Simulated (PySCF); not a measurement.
H8Al2N2, singlet, at a GFN2-xTB geometry (such geometries of metal compounds can be far from the true shape).

Here is a job for PySCF.
```python
from pyscf import gto, scf

mol = gto.Mole()
mol.atom = '''
    Al    1.39949262   -0.05426452   -0.08274767
    Al   -1.40111395    0.05296653   -0.04945354
    N     0.05337804    1.37265643    0.06906683
    H     0.07660763    2.17480882   -0.56043430
    H     0.07974619    1.76790285    1.01410143
    H     2.23319363   -0.07263054    1.22511740
    H     2.02818604   -0.09276494   -1.49292128
    N    -0.05133783   -1.37102310    0.09728935
    H    -0.08980404   -2.18537348   -0.51558383
    H    -0.05442858   -1.74763430    1.05026356
    H    -2.20249696    0.09720542    1.27784972
    H    -2.06420809    0.06392672   -1.44427014
'''
mol.basis = 'def2-svp'
mol.verbose = 4
mol.build()

mf = scf.RHF(mol)
mf = mf.density_fit(auxbasis='def2-universal-jkfit')
mf.kernel()
```

Problem. Give the nuclear repulsion energy at the level DF-HF/def2-SVP (PySCF).

Solution. 219.4091 Eh

Problem. What is the computed dipole moment (DF-HF/def2-SVP)?

Solution. 0.65 D

Problem. Estimate the Mulliken (on the basis functions themselves) charges in atom order that DF-HF/def2-SVP returns for this input.

Solution. Al1 0.90, Al2 0.90, N3 -0.70, H4 0.18, H5 0.19, H6 -0.29, H7 -0.28, N8 -0.70, H9 0.18, H10 0.19, H11 -0.29, H12 -0.28

Problem. What is the computed total energy (DF-HF/def2-SVP)?

Solution. -597.2888 Eh

Problem. Predict the HOMO-LUMO gap from DF-HF/def2-SVP.

Solution. 14.24 eV
